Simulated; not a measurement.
The promethium ion Pm+, 60 electrons, occupied as [Xe] 4f5 6s1. Method: scalar-relativistic Kohn-Sham, r2SCAN, spin-polarised, spherical densities, finite nucleus; open shells are filled with parallel spins first (spin-orbit coupling, left out, can overturn this in heavy ions); meta-GGA in the generalised Kohn-Sham scheme; Fermi nuclear charge, rms radius 4.962 fm; computed with a radial shooting solver on a logarithmic mesh with Libxc functionals.

Normalised radial functions P(r) = r R(r), r in bohr:

r	5s up	4f up
0.00096	0.0370	0.0000
0.001515	0.0536	0.0000
0.002409	0.0764	0.0000
0.003801	0.1042	0.0000
0.005997	0.1334	0.0000
0.009537	0.1525	0.0000
0.01505	0.1367	0.0001
0.02374	0.0542	0.0005
0.03746	-0.1024	0.0025
0.05957	-0.2398	0.0116
0.09399	-0.1325	0.0463
0.1483	0.2414	0.1532
0.2358	0.2739	0.4006
0.3721	-0.3561	0.7537
0.5871	-0.3583	0.9883
0.9263	0.6456	0.8781
1.473	0.9376	0.5551
2.324	0.3753	0.2599
3.667	0.0466	0.0877
5.832	0.0014	0.0191
9.202	0.0000	0.0016

5s up: eigenvalue -50.056 eV, 4 radial nodes at r = 0.0284, 0.112, 0.295, 0.702 bohr, <r> = 1.43 bohr, 90 % of the charge inside 2.07 bohr. 4f up: eigenvalue -9.196 eV, 0 radial nodes, <r> = 1.03 bohr, 90 % of the charge inside 1.80 bohr.

The run behind this needed 0.26 s of wall time on one thread (processor not recorded).
